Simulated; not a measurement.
Values are calculated unless marked as measured or tabulated.
Removal energies from neutral thorium, [Rn] 5f2 6d1 7s1, by Delta-SCF beside the eigenvalue of the level emptied. Code: a radial shooting solver on a logarithmic mesh with Libxc functionals. Model: non-relativistic Kohn-Sham, PBE, spin-polarised, spherical densities, point nucleus. Open shells are filled with parallel spins first.

removed from   final configuration  Delta-SCF (eV)  -eigenvalue (eV)
7s                    [Rn] 5f2 6d1           4.619             2.779
6d                    [Rn] 5f2 7s1           4.973             2.160
5f                [Rn] 5f1 6d1 7s1           7.486             2.648
6p            [Hg] 5f2 6p5 6d1 7s1          20.411            16.665

 A further rearrangement lowers the ion to [Rn] 5f3, 4.527 eV above the parent.

Timing: 6 timed runs behind this took 0.19 to 0.22 s of wall time each (median 0.2 s), on one thread (processor not recorded).
